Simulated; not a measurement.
Values are calculated unless marked as measured or tabulated.
Correlation energies from several functionals, in hartree. Species: Mo38+ [He] 2s2; Rb [Kr] 5s1; Au+ [Xe] 4f14 5d10; Mn2+ [Ar] 3d5. Level of theory: non-relativistic Kohn-Sham, exchange-only PBE, spin-polarised, spherical densities, point nucleus (a radial shooting solver on a logarithmic mesh with Libxc functionals). Every spin shell is full or empty, so the densities are truly spherical. Functionals are evaluated on that one density, not self-consistently.

| functional | Mo38+ | Rb | Au+ | Mn2+ |
|---|---|---|---|---|
| PW92 | -0.50159 | -3.3429 | -8.1706 | -1.9745 |
| VWN5 | -0.50327 | -3.3580 | -8.2040 | -1.9845 |
| PZ | -0.50311 | -3.3410 | -8.1768 | -1.9632 |
| Wigner | -0.22211 | -1.9268 | -4.2336 | -1.1251 |
| Chachiyo | -0.49825 | -3.2953 | -8.0807 | -1.9363 |
| PBE | -0.11214 | -1.7967 | -4.8122 | -1.0035 |
| AM05 | -0.44027 | -3.0903 | -7.6990 | -1.8118 |
| OP (B88) | -0.17040 | -1.7190 | -4.1822 | -0.99629 |
| TPSS | -0.11449 | -1.7986 | -4.8098 | -1.0068 |
| revTPSS | -0.11756 | -1.8259 | -4.8496 | -1.0241 |
| SCAN | -0.12141 | -1.7970 | -4.8447 | -1.0008 |
| r2SCAN | -0.12189 | -1.8120 | -4.8577 | -1.0077 |
| Tao-Mo | -0.090771 | -1.7172 | -4.7046 | -0.94600 |

Time and hardware: 4 timed runs behind this took 0.08 to 0.31 s of wall time each, on one thread (processor not recorded).
